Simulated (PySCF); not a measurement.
Structure problem from calculated spectra and properties.

Formula: C7H13FO2.

- 13C NMR: chemical shifts (computed TMS as zero) by class: 78.9 (1 C), 72.9 (1 C), 70.5 (1 C), 70.1 (1 C), 65.1 (1 C), 27.8 (1 C), 12.2 (1 C) ppm [GIAO B97-2/pcSseg-1]
- UV, strongest line: among the 10 lowest singlet transitions: S2 at 6.75 eV (184 nm, f = 0.041) [TDDFT B3LYP/def2-SVPD]
- Valence photoelectron: vertical ionisation energy: 9.02 eV [ΔSCF B3LYP/def2-SVPD]
- NMR, other nuclei: isotropic shieldings of nuclei other than C and H, by class: 275 (1 O), 311 (1 O), 434 (1 F) ppm [GIAO B97-2/pcSseg-1]
- UV, first state: lowest singlet excitation: 6.51 eV (191 nm, f = 0.004) [TDDFT B3LYP/def2-SVPD]
- Polarisability: 91.8 au [B3LYP/def2-SVPD]
- Rotational structure: rotational constants A, B, C: 2.115, 0.893, 0.701 GHz [PBE0-D3(BJ)/def2-SVP]

Gas-phase values; electronic properties from PySCF, density fitting. Levels stand in brackets. Geometry: PBE0-D3(BJ)/def2-SVP, one conformer, isolated molecule. Each NMR value is the plain mean over a class of atoms that symmetry, rotation or inversion makes alike.

Q: Propose a structure and show how it fits.

A: Numbering: `[CH3:1][CH2:2][C@@H:3]1[CH2:4][O:5][CH2:6][C@@H:7]([CH2:8][F:9])[O:10]1`. Its formula, C7H13FO2, gives 1 degree of unsaturation: 1 ring and 0 π bonds in the structure found. 7 carbons fall into 7 classes; from least to most shielded: sp3 C–F carbon [C8] (78.9 ppm), ring sp3 carbon bound to oxygen [C4] (72.9 ppm), ring sp3 carbon bound to oxygen [C3] (70.5 ppm), ring sp3 carbon bound to oxygen [C7] (70.1 ppm), ring sp3 carbon bound to oxygen [C6] (65.1 ppm), chain CH2 carbon [C2] (27.8 ppm), methyl carbon [C1] (12.2 ppm). The other shieldings belong to: 275 ppm, cyclic ether oxygen [O10]; 311 ppm, cyclic ether oxygen [O5]; 434 ppm, alkyl fluorine [F9]. The first electron is taken from the HOMO, whose largest Löwdin shares are 0.28 on a cyclic ether oxygen, 0.25 on a cyclic ether oxygen, 0.09 on an sp3 carbon bound to oxygen and 0.08 on an sp3 carbon bound to oxygen. The optimised geometry has point group C1 and is an asymmetric top. Structure: `O1[C@H](CC)COC[C@H]1CF`. The assignments are read from this structure; whether some other isomer fits the data as well wasn't checked. The mirror image fits equally.

Wall times with 23 atoms in the input: B97-2/pcSseg-1 NMR shielding, 44 s; PBE0-D3(BJ)/def2-SVP geometry optimisation, 3.6 min; TDDFT B3LYP/def2-SVPD, 5.8 min. They ran on one thread (processor not recorded). The times give a sense of scale, and aren't a controlled comparison.
